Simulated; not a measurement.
Cu(CNMe)(OH) (C₂H₄CuNO). The state is a singlet with charge 0. Geometry PBE0-D4/def2-SVP; atoms count from 1.

Cartesian coordinates in Å:
```
C 0.2855 0.2135 0.1029
C -1.9492 -1.0547 -0.0268
Cu 1.8590 1.0938 0.1736
N -0.7288 -0.3629 0.0425
O 3.3916 1.9844 0.2982
H -2.5861 -0.7793 0.8267
H -1.7702 -2.1397 -0.0022
H -2.4743 -0.8010 -0.9594
H 3.9725 1.8458 -0.4554
```

Another isomer (singlet) lies 0.50 eV lower at PBE0-D4/def2-TZVP; other spin states weren't run for this one.

Question: Estimate the Mulliken populations from the PBE0/def2-TZVP orbitals of the program.

Answer: 
```
atom  charge (e)  d electrons
  C1       -0.22            –
  C2       -0.27            –
 Cu3        0.26         9.73
  N4        0.06            –
  O5       -0.65            –
  H6        0.17            –
  H7        0.17            –
  H8        0.17            –
  H9        0.30            –
```
Mulliken values depend strongly on the basis.

Question: And the Mayer bond orders between heavy atoms (over 0.3)?

Answer: C1–Cu3 0.78 (1.80 Å); Cu3–O5 1.04 (1.78 Å); C1–N4 2.30 (1.17 Å); C2–N4 0.93 (1.40 Å).
